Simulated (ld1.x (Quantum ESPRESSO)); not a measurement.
**PBE ultrasoft dataset for Cu (Z = 29), fully relativistic all-electron reference.**

ld1.x (Quantum ESPRESSO) 7.5 input, shortened:

```
&input
   title='Cu', zed=29., rel=2, dft='PBE', iswitch=3,
   config='[Ar] 3d9 4s0 4p0', rel_dist='average'
 /
 &inputp
   pseudotype=3, tm=.true., lloc=-1, rcloc=1.25,
   nlcc=.true., rcore=0.75
 /
6
4S  1  0   0.00   0.00  1.50  1.70  0.0
4S  1  0   0.00  -1.20  1.50  1.70  0.0
4P  2  1   0.00   0.00  2.35  2.60  0.0
4P  2  1   0.00   0.20  2.35  2.60  0.0
3D  3  2   9.00   0.00  0.85  1.10  0.0
3D  3  2   0.00  -0.20  0.85  1.10  0.0
 &test
   configts(1)='3d9 4s0 4p0'
 /
```

Open shells are filled in proportion to 2j + 1 (rel_dist='average').

All-electron outer shells of the reference configuration (PBE, scalar-relativistic, ld1.x):

| shell | level (eV) | outermost node (bohr) | outermost maximum (bohr) |
| --- | --- | --- | --- |
| 3p | -97.62 | 0.26 | 0.62 |
| 3d | -29.63 | – | 0.60 |
| 4s | -22.35 | 0.88 | 1.95 |
| 4p | -15.35 | 0.95 | 2.36 |

Task: Does the generator finish with these settings?

Result: Yes, a potential is produced and its reference levels are reproduced.

Task: Estimate the cutoffs (Ry, on a coarse ladder) from which the occupation-weighted sum of valence levels, in a spherical-Bessel basis at the reference potential, stays within 10 and 1 mRy of its value at 400 Ry.

Result: 120 Ry and 180 Ry.

Task: Does the potential have ghost states?

Result: Ghost state, extra bound levels that the all-electron valence spectrum of the same l lacks: s at -141.0 eV. A true bound ghost makes a file unfit for plane-wave use.

Task: Is the overlap operator S = 1 + Σ q|β⟩⟨β| positive definite (Bessel basis up to 400 Ry)?

Result: Yes: its lowest eigenvalue is 0.37 (s channel).

Its largest configuration-test error is -202 meV (3d8 4s0 4p0). Test run stopped at test 5 of 7 (negative rho), 1 before it not solved. Not counted: 3d10 4s1 4p0 (solver errors, printed error -1368 eV).

Timing: the calculation behind this took 5 s on one thread (processor not recorded).
